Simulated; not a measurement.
The numbers below are computed, except where a source is named.
Cm4+, 92 electrons, occupied as [Rn] 5f6. Level of theory: Dirac Kohn-Sham, PBE, spin-unpolarised, spherical densities, point nucleus; open shells fill j = l - 1/2 first (a radial shooting solver on a logarithmic mesh with Libxc functionals).

Radial electron density D(r) = 4 pi r^2 rho(r):

| r (bohr) | D(r) (e/bohr) |
|---|---|
| 0.0008115 | 22.78 |
| 0.0009372 | 27.30 |
| 0.001082 | 32.59 |
| 0.00126 | 39.10 |
| 0.001455 | 46.22 |
| 0.001681 | 54.33 |
| 0.001956 | 63.95 |
| 0.002259 | 74.05 |
| 0.002609 | 84.96 |
| 0.003014 | 96.48 |
| 0.003508 | 108.9 |
| 0.004052 | 120.5 |
| 0.004679 | 131.3 |
| 0.005447 | 141.0 |
| 0.006291 | 147.9 |
| 0.007265 | 152.0 |
| 0.008391 | 152.8 |
| 0.009768 | 150.2 |
| 0.01128 | 145.3 |
| 0.01303 | 139.4 |
| 0.01517 | 134.3 |
| 0.01752 | 133.1 |
| 0.02023 | 137.1 |
| 0.02336 | 146.9 |
| 0.0272 | 161.8 |
| 0.03141 | 176.3 |
| 0.03628 | 186.1 |
| 0.04223 | 186.8 |
| 0.04877 | 177.8 |
| 0.05632 | 164.0 |
| 0.06505 | 153.6 |
| 0.07573 | 154.5 |
| 0.08746 | 166.7 |
| 0.101 | 180.7 |
| 0.1176 | 182.7 |
| 0.1358 | 165.8 |
| 0.1568 | 138.7 |
| 0.1811 | 119.1 |
| 0.2108 | 118.8 |
| 0.2435 | 130.6 |
| 0.2812 | 134.9 |
| 0.3274 | 118.3 |
| 0.3781 | 89.00 |
| 0.4366 | 62.80 |
| 0.5043 | 49.36 |
| 0.5871 | 45.47 |
| 0.678 | 42.55 |
| 0.783 | 36.12 |
| 0.9115 | 27.53 |
| 1.053 | 20.79 |
| 1.216 | 16.09 |
| 1.404 | 12.40 |
| 1.635 | 8.683 |
| 1.888 | 5.391 |
| 2.18 | 2.818 |
| 2.538 | 1.151 |
| 2.931 | 0.3952 |
| 3.385 | 0.1060 |
| 3.909 | 0.02128 |
| 4.551 | 0.002736 |
| 5.256 | 0.0002687 |

D(r) has 4 maxima, at r = 0.00806, 0.0396, 0.111, 0.272 bohr, and minima at 0.0170, 0.0693, 0.195 bohr, inside which lie 2.09, 10.80, 30.13 electrons.

Timing: the run behind this took 0.2 s (wall time) on one thread (processor not recorded).
